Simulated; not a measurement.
Results of a calculation; reference values are marked as such.
All-electron atom: B in [He] 2s1 2p1 3d1 (not the ground configuration). Code: a radial shooting solver on a logarithmic mesh with Libxc functionals. Model: scalar-relativistic Kohn-Sham, PBEsol, spin-polarised, spherical densities, finite nucleus; open shells are filled with parallel spins first; Fermi nuclear charge, rms radius 2.406 fm.

Radial electron density D(r) = 4 pi r^2 rho(r):

r (bohr)  D(r) (e/bohr)  spin D(r)
0.01674          0.2114    0.00583
0.02162          0.3359    0.00925
0.02793          0.5261     0.0145
0.03608          0.8091     0.0222
0.04623           1.200     0.0328
0.05972           1.752     0.0476
0.07715           2.459     0.0662
0.09966           3.288     0.0871
0.1287            4.129      0.106
0.1663            4.789      0.118
0.2148            5.023      0.115
0.2775            4.643     0.0984
0.3584            3.672     0.0851
0.463             2.429      0.117
0.5933            1.428      0.244
0.7664           0.9379      0.505
0.99             0.9588      0.853
1.279             1.126       1.11
1.652             1.083       1.08
2.134            0.7575      0.757
2.756            0.3688      0.369
3.561            0.1365      0.136
4.6             0.06963     0.0696
5.941           0.08508     0.0851
7.675            0.1130      0.113
9.835            0.1104      0.110
12.7            0.05951     0.0595
16.41           0.01641     0.0164
21.2           0.002396    0.00240
27.38         0.0001461   0.000146

D(r) has 3 maxima, at r = 0.210, 1.41, 8.65 bohr, and minima at 0.850, 4.79 bohr, inside which lie 2.14, 4.07 electrons.

Run time: the calculation behind this needed 0.08 s (wall time) on one thread (processor not recorded).
